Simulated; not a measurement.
Results of a calculation; reference values are marked as such.
All-electron atom: Rg in [Rn] 5f14 6d10 6f1 (a chosen configuration; the ground configuration is not known).

Level of theory: scalar-relativistic Kohn-Sham, B86b exchange with PBE correlation, spin-unpolarised, spherical densities, finite nucleus; Fermi nuclear charge, rms radius 6.05 fm (estimated from 0.836 A^(1/3) + 0.57 fm) (a radial shooting solver on a logarithmic mesh with Libxc functionals).

Energy parts (eV):
part                       energy
total                 -1245825.17
kinetic                1635650.98
electron-nucleus      -3307916.46
Hartree                 444758.30
exchange-correlation    -18318.00

Orbitals (lengths in bohr, moments of r in powers of bohr; r(max) is where P^2 peaks):
orbital  occ.  eigenvalue (eV)    r(max)      <r^4>
1s          2        -187500.7  0.005402  6.595e-08
2s          2        -37996.76   0.03492  8.077e-06
2p          6        -28740.55   0.03224  9.641e-06
3s          2        -10155.66    0.1010  0.0002873
3p          6        -7682.778    0.1092  0.0004212
3d         10        -6150.364   0.09050  0.0003394
4s          2        -2883.482    0.2238   0.005373
4p          6        -2083.048    0.2499   0.008654
4d         10        -1499.802    0.2526    0.01054
4f         14        -954.1588    0.2131   0.009656
5s          2        -739.8906    0.4468    0.07850
5p          6        -474.5953    0.5109     0.1428
5d         10        -263.4725    0.5624     0.2477
6s          2        -132.8924    0.8909      1.429
5f         14         -70.2100    0.6256     0.6562
6p          6         -63.2501     1.085      3.800
7s          0         -14.6009     2.114      69.17
6d         10         -13.2616     1.440      25.09
7p          0          -5.1835     3.118      419.2
6f          1          -0.4401     16.57     140700

The highest occupied level is 6f at -0.440 eV. The configuration is held as typed, so some empty levels lie below it. The electron density at the nucleus is 3.698e+07 e/bohr^3 (large components only).

Time and hardware: the calculation behind this took 0.27 s on one thread (processor not recorded).
